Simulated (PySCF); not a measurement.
## Computed vibrations of [No(CO)]2+

[No(CO)]2+ (singlet). PySCF 2.14.0, RKS PBE0, No Stuttgart RSC 1997 with ECP60, C def2-SVP, O def2-SVP; non-relativistic Hamiltonian with scalar-relativistic core potentials where named; density fitting; no spin-orbit coupling. Central differences of gradients.

```xyz
3

No    0.0000    0.0000   -0.3199
C     0.0000    0.0000    2.3244
O     0.0000    0.0000    3.4386
```

Run from Python with OMP_NUM_THREADS=2. Where DIIS fails, smearing, a level shift and second-order steps follow.
It took 41 s on 2 threads of Arm Neoverse V1, on a shared host.

Problem. What are the harmonic wavenumbers and infrared intensities?

Solution. Modes are labelled in C∞v; negative numbers are unstable modes, those under 60 cm⁻¹ near the noise; a finer grid moves soft modes by up to 10 cm⁻¹.
```
cm⁻¹  km/mol  symmetry
 202     4.1        σ+
 231     0.1         π
 231     0.1         π
2396    13.3        σ+
```

Problem. Is this a minimum?

Solution. Yes. Ideal gas at 298.15 K and 1 bar: S = 280.0 J/(mol K), Cp = 51.8 J/(mol K), H − H(0 K) = 12.8 kJ/mol (rigid rotor, harmonic modes, spin degeneracy alone).
